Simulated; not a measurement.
Effect of the nuclear size on the californium ion Cf+, [Rn] 5f10 7s1. Calculated with a radial shooting solver on a logarithmic mesh with Libxc functionals: Dirac Kohn-Sham, relativistic LDA (MacDonald-Vosko exchange, VWN5 correlation), spin-unpolarised, spherical densities, finite nucleus; open shells fill j = l - 1/2 first; Fermi nuclear charge, rms radius 5.84 fm. The rms radius is varied about that value; shifts are against it.

| rms radius (fm) | total energy shift (eV) | density at nucleus (e/bohr^3) | 1s1/2 shift (meV) | 2s1/2 shift (meV) | 5p1/2 shift (meV) | 6s1/2 shift (meV) | 6p1/2 shift (meV) | 7s1/2 shift (meV) | 7p1/2 (empty) shift (meV) |
|---|---|---|---|---|---|---|---|---|---|
| 5.1481 | -144 | 1.096e+07 | -54200 | -9740 | -13.6 | -33.4 | -1.10 | -3.00 | 0.487 |
| 5.5922 | -52.6 | 1.038e+07 | -19800 | -3570 | -4.99 | -12.2 | -0.404 | -1.10 | 0.178 |
| 5.8435 | 0 | 1.008e+07 | 0.000 | 0.000 | 0.000 | 0.000 | 0.000 | 0.000 | 0.000 |
| 6.2584 | 88.6 | 9.635e+06 | 33400 | 6010 | 8.43 | 20.6 | 0.684 | 1.85 | -0.300 |
| 7.2401 | 306 | 8.751e+06 | 116000 | 20800 | 29.3 | 71.0 | 2.39 | 6.38 | -1.03 |

Slopes of the eigenvalues against <r^2> in GHz/fm^2, as finite differences over the two radii next to the reference (eigenvalue slopes, not the field-shift constants of lines): 1s1/2 1630000, 2s1/2 293000, 5p1/2 411, 6s1/2 1000, 6p1/2 33.3, 7s1/2 90.2, 7p1/2 (empty) -14.6.

Time and hardware: 5 timed runs behind this took 0.25 to 0.26 s of wall time each (median 0.25 s), on one thread (processor not recorded).
